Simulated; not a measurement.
Reactions of C₅H₁₂O (`CCC(C)CO`).

Isolated molecules relaxed with PBE0-D4/def2-TZVP; ΔE leaves out vibrations. CCSD(T)/CBS adds triple-zeta CCSD(T) − MP2 to the extrapolated MP2 energy (def2 sets, frozen cores). This one scheme is used for every species. Functionals use def2-TZVPP. def2 core potentials past Kr. For Br, Sn outer-core shells are correlated without core-valence functions, which leaves a few kJ/mol of doubt a bond. Scalar relativity is left out up to krypton. One conformer a species, not always the lowest.

```json
{"reaction": "`CCC(C)CO` → `CCCCCO`", "PBE0-D4 (kJ/mol)": "5", "CCSD(T)/CBS(def2) (kJ/mol)": "7"}
{"reaction": "`CCC(C)CO` + NH₃ → `CCC(C)N` + CH₃OH", "PBE0-D4 (kJ/mol)": "39", "CCSD(T)/CBS(def2) (kJ/mol)": "43"}
{"reaction": "`CCC(C)CO` + `[NH2][AlH2]` → `OC[NH][AlH2]` + `CCCC`", "PBE0-D4 (kJ/mol)": "12", "CCSD(T)/CBS(def2) (kJ/mol)": "19"}
{"reaction": "`CCC(C)CO` + CH₄ → `CCC(C)C` + CH₃OH", "PBE0-D4 (kJ/mol)": "21", "CCSD(T)/CBS(def2) (kJ/mol)": "21"}
{"reaction": "`CCC(C)CO` → `COC(C)(C)C`", "PBE0-D4 (kJ/mol)": "25", "CCSD(T)/CBS(def2) (kJ/mol)": "24"}
{"reaction": "`CCC(C)CO` + `[OH][Sn][Br]` → `C[O][Sn][Br]` + `CCCCO`", "PBE0-D4 (kJ/mol)": "46", "CCSD(T)/CBS(def2) (kJ/mol)": "50"}
{"reaction": "`CCC(C)CO` → `CC(C)CCO`", "PBE0-D4 (kJ/mol)": "0", "CCSD(T)/CBS(def2) (kJ/mol)": "0"}
```

Largest T1 diagnostic: 0.015, for `C[O][Sn][Br]`.

Wall-clock times of runs on species here (4 to 18 atoms): PBE0-D4/def2-TZVPP single point (15 runs), 0.25 to 21 s each on 2 to 4 threads, plus one NVIDIA H100 GPU for 5 of the runs; PBE0-D4/def2-TZVP vibrational analysis (10 runs), 1.7 s to 4 min each on 2 to 4 threads. They ran on various AMD EPYC, Arm Neoverse and Intel Xeon processors (where recorded). Some hosts and some GPUs were shared, so the times are rough. The program was a development build.
